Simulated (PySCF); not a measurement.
Compound: [Ti(CH3)2Cl2], C2H6Cl2Ti (singlet state).
Atom-mapped SMILES: `[CH3:1][Ti:2]([CH3:3])([Cl:4])[Cl:5]` (hydrogens: H6, H7, H8 on C1; H9, H10, H11 on C3)

Cartesian coordinates in Å at the PBE0-D3(BJ)/def2-TZVP level; atoms count from 1:
```
atom  x, y, z in Å
C1     1.5496   -0.6009    0.0273
Ti2    0.0939    0.8204   -0.0018
C3    -1.6358   -0.2499   -0.0291
Cl4    0.2478    1.9324   -1.8863
Cl5    0.1840    1.9401    1.8823
H6     1.4678   -1.2178   -0.8730
H7     1.4264   -1.2217    0.9201
H8     2.5292   -0.1138    0.0513
H9    -1.6883   -0.8724    0.8694
H10   -1.6545   -0.8795   -0.9240
H11   -2.4849    0.4403   -0.0475
```

Computed with PBE0-D3(BJ)/def2-TZVP geometry optimisation, gas phase in PySCF 2.14.0.

Masses are those of the commonest isotopes; rigid-rotor values at the optimised geometry. 

Task: What are A, B and C (MHz)?

Result: Ia = 214.77, Ib = 336.03, Ic = 382.03 u·Å²; 505379 MHz·u·Å²/I gives A = 2353, B = 1504, C = 1323 MHz.

Task: Classify the top.

Result: An asymmetric top: κ = (2 × 1504 − 2353 − 1323)/(2353 − 1323) = -0.65.

Task: What does the inertial defect say?

Result: Not planar: Δ = Ic − Ia − Ib = -168.78 u·Å². For a rigid frame Δ = −2 Σ m c², so Σ m c² = 84.39 u·Å² lies off the ab plane: 22.75 from hydrogen and 61.64 from heavier atoms. The atom farthest from that plane is 2.52 Å away.

Task: Predict some low-J microwave lines.

Result: The dipole components are |μa| = 0.00 D, |μb| = 2.01 D, |μc| = 0.00 D; the symmetry axis of this C2v structure is b, so μa and μc vanish by symmetry and there are no a-type or c-type lines. Some lines, for components of 0.1 D or more:

```
type  branch         J(Ka,Kc)    MHz  lower level (cm⁻¹)
   b       Q  1(1,0) ← 1(0,1)   1030               0.094
   b       Q  3(1,2) ← 3(0,3)   1592               0.562
   b       Q  4(1,3) ← 4(0,4)   2127               0.931
   b       Q  4(2,2) ← 4(1,3)   2330               1.002
   b       Q  3(2,1) ← 3(1,2)   2420               0.615
   b       Q  2(2,0) ← 2(1,1)   2573               0.323
   b       Q  2(2,1) ← 2(1,2)   3091               0.305
   b       Q  4(2,3) ← 4(1,4)   3765               0.942
   b       Q  4(3,1) ← 4(2,2)   4436               1.080
   b       Q  3(3,0) ← 3(2,1)   4589               0.695
   b       R  2(0,2) ← 1(1,1)   4779               0.123
   b       Q  4(3,2) ← 4(2,3)   4779               1.068
   b       R  3(1,2) ← 2(2,1)   6187               0.408
   b       R  2(1,2) ← 1(0,1)   6322               0.094
   b       Q  4(4,1) ← 4(3,2)   6537               1.227
   b       R  3(0,3) ← 2(1,2)   7686               0.305
   b       R  2(2,1) ← 1(1,0)   8382               0.129
   b       R  2(2,0) ← 1(1,1)   8589               0.123
   b       R  3(1,3) ← 2(0,2)   8888               0.282
   b       R  4(1,3) ← 3(2,2)   9317               0.691
   b       R  4(0,4) ← 3(1,3)  10567               0.578
   b       R  3(2,2) ← 2(1,1)  11028               0.323
   b       R  3(2,1) ← 2(1,2)  11698               0.305
   b       R  3(3,0) ← 2(2,1)  13196               0.408
   b       R  4(3,2) ← 3(2,1)  15940               0.695
   b       R  4(3,1) ← 3(2,2)  16083               0.691
   b       R  4(4,1) ← 3(3,0)  17888               0.848
```

Task: Estimate the classical rotational partition function at 25 K, 50 K and 298.15 K.

Result: Point group C2v, symmetry number σ = 2; q = (√π/σ)·√((kT/h)³/(ABC)), k/h = 20836.6 MHz/K: 4870 at 25 K, 13800 at 50 K, 201000 at 298.15 K.

Whether it is a minimum is left open (no frequencies). Geometry: PBE0-D3(BJ)/def2-TZVP; no solvent, vibrations or thermal averaging. Constants of a rigid frame at the computed geometry: no zero-point averaging, no centrifugal distortion. A rigid rotor knows nothing of internal rotation, which can split or shift real lines. Quadrupole hyperfine structure (35Cl) is left out.

Timing: the PBE0-D3(BJ)/def2-TZVP geometry optimisation behind this (11 atoms in its input) took 95 s (wall time) on one thread of AMD EPYC 9R45, with a peak memory of 1 GiB. The host was shared with other jobs.
